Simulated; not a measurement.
Task: Lr V, configuration [Rn] 5f13 (the NIST ground configuration). All-electron calculation, Dirac Kohn-Sham, BLYP, spin-unpolarised, spherical densities, point nucleus; open shells fill j = l - 1/2 first. Program: a radial shooting solver on a logarithmic mesh with Libxc functionals.

Spin-orbit splittings of the eigenvalues, e(l+1/2) - e(l-1/2), with zeta = 2 splitting/(2l+1) and mean radii in bohr:

shell  occ.  splitting (eV)  zeta (eV)  <r> j=l-1/2  <r> j=l+1/2
2p        6            6848       4565      0.03730      0.04918
3p        6            1624       1083       0.1149       0.1361
3d       10           303.5      121.4       0.1165       0.1225
4p        6           446.8      297.9       0.2619       0.3018
4d       10           77.59      31.04       0.2947       0.3059
4f       14           21.93      6.266       0.2873       0.2926
5p        6           119.0      79.32       0.5495       0.6324
5d       10           17.41      6.962       0.6854       0.7130
5f       13           2.794     0.7982       0.9421       0.9691
6p        6               ?          ?        1.271        1.514
6d        0           1.579     0.6315        2.019        2.108
7p        0           3.812      2.542        2.963        3.343

Estimate the 6p splitting.

Result: 20.00 eV (zeta = 13.33 eV).

Cost: the calculation behind this took 0.32 s of wall time on one thread (processor not recorded).
